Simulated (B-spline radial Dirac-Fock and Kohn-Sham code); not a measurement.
# Binding energies of Hs³²⁺

System: hassium as Hs³²⁺, [Xe] 4f14 5d8 (predicted ground configuration); nuclear rms radius 5.9666 fm (A = 269).

Input file task.json (cfg lists n, l and occupation; rrms is the nuclear radius in fm):

```json
{"items": [{
  "Z": 108,
  "q": 32,
  "cfg": [[1, 0, 2], [2, 0, 2], [2, 1, 6], [3, 0, 2], [3, 1, 6], [3, 2, 10], [4, 0, 2], [4, 1, 6], [4, 2, 10], [4, 3, 14], [5, 0, 2], [5, 1, 6], [5, 2, 8]],
  "A": 269,
  "rrms": 5.9666,
  "do": ["binding"]
}]}
```

Run with: `python xray_run.py task.json out`

Method: multi-electron Dirac-Fock with separately optimised hole states, Breit and Lamb-shift corrections added in first order. Computed with a radial atomic solver. No correlation. Energies are counted from the vacuum level. Subshells whose hole state is unreliable or did not converge are left out.

All terms are in eV, carry their sign (relaxation lowers the binding energy) and add up to the binding energy; ⟨r⟩ is the mean radius of the orbital in the initial state.

| subshell | −ε (Koopmans) | relaxation | Gaunt | retardation | self-energy | vacuum polarisation | binding energy | ⟨r⟩ (bohr) |
| --- | --- | --- | --- | --- | --- | --- | --- | --- |
| 1s | 175440.1 | -108.25 | -950.49 | 92.26 | -684.17 | 223.43 | 174012.9 | 0.011 |
| 2s | 36008.6 | -57.92 | -128.67 | 10.89 | -126.99 | 41.47 | 35747.3 | 0.043 |
| 2p1/2 | 34966.0 | -65.45 | -212.45 | 16.43 | -24.22 | 8.99 | 34689.3 | 0.034 |
| 2p3/2 | 26128.2 | -54.77 | -119.96 | 31.50 | -11.54 | -1.10 | 25972.4 | 0.047 |
| 3s | 10346.7 | -27.89 | -28.06 | 2.62 | -29.59 | 9.99 | 10273.8 | 0.114 |
| 3p1/2 | 9859.1 | -29.99 | -44.77 | 2.69 | -6.47 | 2.42 | 9783.0 | 0.106 |
| 3p3/2 | 7721.1 | -24.52 | -24.82 | 6.83 | -3.36 | -0.35 | 7674.9 | 0.128 |
| 4s | 3604.2 | -8.98 | -7.59 | 0.75 | -8.43 | 2.87 | 3582.8 | 0.244 |
| 4p1/2 | 3370.6 | -9.36 | -11.94 | 0.70 | -1.71 | 0.69 | 3349.0 | 0.240 |
| 4p3/2 | 2757.8 | -6.99 | -6.11 | 1.85 | -0.87 | -0.12 | 2745.6 | 0.279 |
| 4f5/2 | 1818.2 | -8.30 | -0.92 | -0.04 | 0.49 | -0.10 | 1809.3 | 0.261 |
| 4f7/2 | 1788.2 | -7.95 | -0.25 | -0.02 | 0.38 | -0.09 | 1780.3 | 0.266 |
| 5s | 1554.7 | -1.56 | -2.39 | 0.24 | -2.61 | 0.89 | 1549.3 | 0.474 |
| 5p1/2 | 1446.4 | -1.58 | -3.58 | 0.21 | -0.50 | 0.21 | 1441.2 | 0.480 |
| 5p3/2 | 1257.3 | -1.09 | -1.84 | 0.59 | -0.25 | -0.04 | 1254.7 | 0.544 |
| 5d | 1075.1 | -0.98 | -0.89 | 0.14 | 0.11 | -0.04 | 1073.5 | 0.579 |

For the deepest level, K (1s), the Breit terms make up -0.493 % of the binding energy, QED -0.265 % and orbital relaxation -0.062 %.

Going to the tabulated ground configuration of the next ion removes an electron from O4,5 (5d), computed at 1073.5 eV. NIST lists 1060 ± 4 eV as the ionisation energy of this species (theoretical), -13.46 eV from the computed value. Where a p, d or f shell is open in either ion the computed value averages over both j values and all terms, while the table refers to the lowest levels; that difference holds spin-orbit splitting (largest in heavy or highly charged ions), term energies where several electrons share open shells, and correlation, and it can reach 10 % or more.
